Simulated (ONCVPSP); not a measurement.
**Pseudopotential generation for scandium (Sc): ONCV, PBE, scalar-relativistic.**

* Element: Sc
* Generator: ONCVPSP 4.0.1
* Type: optimised norm-conserving Vanderbilt (ONCV)
* Functional: PBE
* Relativity: scalar-relativistic
* Frozen core: [Ne]
* Valence charge: 11
* Reference configuration: 3s2 3p6 3d1 (charge +2)
* Partial waves: 3s: rc 1.60 bohr, ncon 4, nbas 9, qcut 6.7 1/bohr, 2 projectors, debl 0.3 Ha; 3p: rc 1.40 bohr, ncon 4, nbas 8, qcut 10.9 1/bohr, 2 projectors, debl 2.5 Ha; 3d: rc 1.75 bohr, ncon 4, nbas 8, qcut 8.5 1/bohr, 1 projector
* Local potential: polynomial inside 0.95 bohr (lpopt 5, dvloc0 2 Ha)
* Core correction: none

In the s channel the program set the typed energies aside and used -2.587, 0.250 Ha.

All-electron outer shells of the reference configuration (PBE, scalar-relativistic, ld1.x):

```json
{"shell": "3s", "level (eV)": "-70.40", "outermost node (bohr)": "0.42", "outermost maximum (bohr)": "0.92"}
{"shell": "3p", "level (eV)": "-48.95", "outermost node (bohr)": "0.39", "outermost maximum (bohr)": "0.97"}
{"shell": "3d", "level (eV)": "-17.91", "outermost node (bohr)": "–", "outermost maximum (bohr)": "1.08"}
```

Task: Does the generator finish with these settings?

Result: Yes, a potential is produced and its reference levels are reproduced.

Task: Estimate the cutoffs (Ha) at which the residual kinetic energy of the hardest occupied pseudo-wave falls to 1 and 0.1 mHa per electron.

Result: 28 Ha and 37 Ha.

Task: What does a ghost test show?

Result: No bound ghost flagged; no localised positive-energy state flagged.

Task: Tests: 3s2 3p6 3d1 4s2; 3s2 3p6 3d1 4s1; 3s2 3p6 3d0; 3s1 3p6 3d1 4s2. Which has the largest error in its energy relative to the reference configuration, and how large is it?

Result: 3s1 3p6 3d1 4s2, with -101 meV (all-electron minus pseudo) on +42.31 eV.

Timing: the ONCVPSP run behind this took 2.8 s of wall time on one thread (processor not recorded).
